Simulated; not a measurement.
Reactions of `N[SiH](S)Cl`.

Computed with an electronic-structure code on PBE0-D4/def2-TZVP structures; ΔE is electronic, products minus reactants. CCSD(T)/CBS adds triple-zeta CCSD(T) − MP2 to the extrapolated MP2 energy (def2 sets, frozen cores). This one scheme is used for every species. DFT in def2-TZVPP. For Ga outer-core shells are correlated without core-valence functions, which leaves a few kJ/mol of doubt a bond. Scalar relativity is left out up to krypton. Each species was taken in one conformer, which may not be the lowest.

```tsv
reaction	CCSD(T)/CBS(def2) (kJ/mol)
`N[SiH](S)Cl` → HCl + `N[Si]S`	226
`N[SiH](S)Cl` → `NS` + `[SiH]Cl`	431
`N[SiH](S)Cl` → NH₃ + `S[Si]Cl`	?
`N[SiH](S)Cl` + H₂ → `N[SiH2]S` + HCl	94
`N[SiH](S)Cl` + CH₃OH → `OC[SiH](S)Cl` + NH₃	73
`N[SiH](S)Cl` + NH₃ → `N[SiH](N)Cl` + H₂S	?
`N[SiH](S)Cl` + H₂S → `S[SiH](S)Cl` + NH₃	7
`N[SiH](S)Cl` + `N[SiH3]` → `N[SiH](Cl)N[SiH3]` + H₂S	?
`N[SiH](S)Cl` + H₂O → `O[SiH](S)Cl` + NH₃	-37
`N[SiH](S)Cl` + `[OH][GaH2]` → `S[SiH](Cl)[O][GaH2]` + NH₃	-64
```

**Question.** Fill in the missing values. (Best estimate.)

**Answer.** The program gave: `N[SiH](S)Cl` → NH₃ + `S[Si]Cl`: +199.5 kJ/mol; `N[SiH](S)Cl` + NH₃ → `N[SiH](N)Cl` + H₂S: -4.1 kJ/mol; `N[SiH](S)Cl` + `N[SiH3]` → `N[SiH](Cl)N[SiH3]` + H₂S: -17.3 kJ/mol.

Largest T1 diagnostic: 0.015, for `[OH][GaH2]`.

Wall-clock times of runs on species here (2 to 12 atoms): PBE0-D4/def2-TZVPP single point (20 runs), 0.05 to 5.5 s each; PBE0-D4/def2-TZVP vibrational analysis (18 runs), 0.15 s to 2.6 min each. They ran on 2 to 4 threads of various AMD EPYC and Arm Neoverse processors (where recorded). Some hosts were shared, and the program was a development build.
